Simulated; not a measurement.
The numbers below are computed, except where a source is named.
All-electron atom: the boron ion B2+ in [He] 2s0.5 3s0.5 (fractional occupations, a model configuration). Code: a radial shooting solver on a logarithmic mesh with Libxc functionals. Model: non-relativistic Kohn-Sham, PBE, spin-polarised, spherical densities, point nucleus; open shells are filled with parallel spins first.

Unscreened Slater integrals over Kohn-Sham orbitals (eV). They are taken over the spin-up orbitals. Empty in this configuration: 2p.

| integral | value |
|---|---|
| F0(3s,3s) | 6.0677 |
| F0(3s,2s) | 7.7566 |
| G0(3s,2s) | 0.62248 |
| F0(3s,1s) | 8.9320 |
| G0(3s,1s) | 0.37710 |
| F0(3s,2p) | 7.8162 |
| G1(3s,2p) | 0.80022 |
| F0(2s,2s) | 15.493 |
| F0(2s,1s) | 21.693 |
| G0(2s,1s) | 1.8632 |
| F0(2s,2p) | 15.835 |
| G1(2s,2p) | 9.6961 |
| F0(1s,1s) | 78.360 |
| F0(1s,2p) | 22.527 |
| G1(1s,2p) | 2.8455 |
| F0(2p,2p) | 16.369 |
| F2(2p,2p) | 7.7771 |

Timing: the calculation behind this needed 0.06 s of wall time on one thread (processor not recorded).
